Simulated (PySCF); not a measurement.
Computed with PBE-D3(BJ)/def2-TZVP in PySCF 2.14.0. Isolated molecules, 0 K electronic values unless said otherwise. One relaxed conformer stands for a flexible species; it need not be the lowest. Excitations are Tamm–Dancoff values on a coarser integration grid. The basis has no diffuse functions, so Rydberg states are missing or too high.

Reference species (SMILES): `SC=C1SCS1` (H–S–C–C torsion 99°) (neutral, multiplicity 1).

```yaml
S1 excitation (TDA): 3.06 eV
S1 oscillator strength: 0.000
LUMO: -2.26 eV
S1–T1 gap (TDA): 0.19 eV
```

Changed species: `S(S)C1[C@H](C=1)S`.

Give the shifts of the S1 excitation (TDA), S1 oscillator strength, LUMO and S1–T1 gap (TDA).

the S1 excitation (TDA) increases by 0.21 eV, to 3.27 eV; the S1 oscillator strength rises by 0.018, to 0.018; the LUMO decreases by 0.12 eV, to -2.38 eV; the S1–T1 gap (TDA) falls by 0.04 eV, to 0.15 eV.
